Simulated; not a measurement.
Reactions of `COCOC=O`.

Computed with an electronic-structure code on PBE0-D4/def2-TZVP structures; ΔE is electronic, products minus reactants. CCSD(T)/CBS is the MP2 limit (def2-TZVPP, def2-QZVPP) plus CCSD(T) − MP2 in def2-TZVPP, frozen cores. This one scheme is used for every species, atoms too. DFT in def2-TZVPP. Open shells (•) are unrestricted, without spin–orbit coupling. Spin–orbit coupling would lower the free atoms: a little for C, O. Elements past krypton have def2 core potentials. Bonds to Te are less sure, by a few kJ/mol each and by 10 to 20 or more in all where they break to atoms, as the def2 sets lack core-valence functions. One conformer a species, not always the lowest.

| reaction | B2PLYP (kcal/mol) | PBE0-D4 (kcal/mol) | PBE-D4 (kcal/mol) |
| --- | --- | --- | --- |
| `COCOC=O` → `COC(O)C=O` | 9.6 | 9.1 | 9.9 |
| `COCOC=O` → `[CH2]` (triplet) + `O=COCO` | 89.6 | 90.4 | 92.8 |
| `COCOC=O` + H₂S → `O=COCS` + CH₃OH | 1.6 | 1.1 | 0.7 |
| `COCOC=O` + H₂Te → `O=C[TeH]` + `COCO` | 8.4 | 8.6 | 5.8 |
| `COCOC=O` + H₂O → `O=COCO` + CH₃OH | 0.3 | 0.2 | 0.2 |
| `COCOC=O` → `C1OCOCO1` | 17.5 | 13.0 | 16.7 |
| `COCOC=O` + H₂ → `COC` + `O=CO` | -17.7 | -17.4 | -16.4 |
| `COCOC=O` + `O[SiH3]` → `O=CO[SiH3]` + `COCO` | 0.5 | 0.2 | 0.1 |
| `COCOC=O` → 3 C• + 6 H• + 3 O• | 1162.5 | 1177.9 | 1214.3 |
| `COCOC=O` + `NB(F)[SiH2]Cl` → `CNB(F)[SiH2]Cl` + `O=COCO` | -5.5 | -6.4 | -6.3 |

Question: Give the CCSD(T)/CBS values in the same order. (Estimate.)

Answer: the program gave: 7.4, 90.8, 0.9, 7.7, 1.2, 13.5, -16.8, 0.3, 1172.7, -6.4 kcal/mol.

Largest T1 diagnostic: 0.016, for `O=C[TeH]`.

Wall-clock times of runs on species here (2 to 12 atoms): PBE-D4/def2-TZVPP single point (19 runs), 0.1 to 5 s each on 2 to 4 threads, plus one NVIDIA H100 GPU for one of the runs; PBE0-D4/def2-TZVP vibrational analysis (14 runs), 0.15 s to 4.2 min each on 2 to 4 threads. They ran on various AMD EPYC, Arm Neoverse and Intel Xeon processors (where recorded). Some hosts and some GPUs were shared with other jobs. The program was a development build.
